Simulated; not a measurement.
Calculated with an electronic-structure code (gas phase, PBE0-D4/def2-TZVP geometries, no zero-point term in ΔE). CCSD(T)/CBS adds triple-zeta CCSD(T) − MP2 to the extrapolated MP2 energy (def2 sets, frozen cores). Each species was taken in one conformer, which may not be the lowest.

Reaction (cleavage of the Si–B bond): `[SiH3]B[SiH2]Cl` + `O[CH2][AlH][Cl]` → `[SiH3]O[CH2][AlH][Cl]` + `B[SiH2]Cl`

```json
{"species": "`[SiH3]B[SiH2]Cl`", "HF/def2-QZVPP energy (Eh)": "-1065.62596"}
{"species": "`O[CH2][AlH][Cl]`", "HF/def2-QZVPP energy (Eh)": "-816.62254"}
{"species": "`[SiH3]O[CH2][AlH][Cl]`", "HF/def2-QZVPP energy (Eh)": "-1106.77815"}
{"species": "`B[SiH2]Cl`", "HF/def2-QZVPP energy (Eh)": "-775.51522"}
```

(1) Work out ΔE.

Largest T1 diagnostic among the species: 0.012.

Answers

(1) ΔE = (-1106.77815) + (-775.51522) − (-1065.62596) − (-816.62254) = -0.04487 Eh = -1.22 eV. CCSD(T)/CBS gives -1.09 eV.

The D4 term adds −0.04 eV with B3LYP and −0.02 eV with PBE0; it sums over pairs of atoms, weighted by their polarisabilities, and B3LYP, whose exchange is more repulsive, gets the larger term. From PBE to PBE0 (25 % exact exchange), in def2-TZVPP and without D4, ΔE moves by −0.08 eV.

B3LYP here is the variant with VWN-RPA as its local correlation; programs differ in this.

Wall-clock times of runs on species here (7 to 11 atoms): PBE0-D4/def2-TZVPP single point (4 runs), 1.6 to 6.5 s each on 2 to 4 threads; PBE0-D4/def2-TZVP vibrational analysis (3 runs), 45 s to 5.2 min each on 2 threads. They ran on various Arm Neoverse and Intel Xeon processors. The hosts were shared with other jobs. The program was a development build.
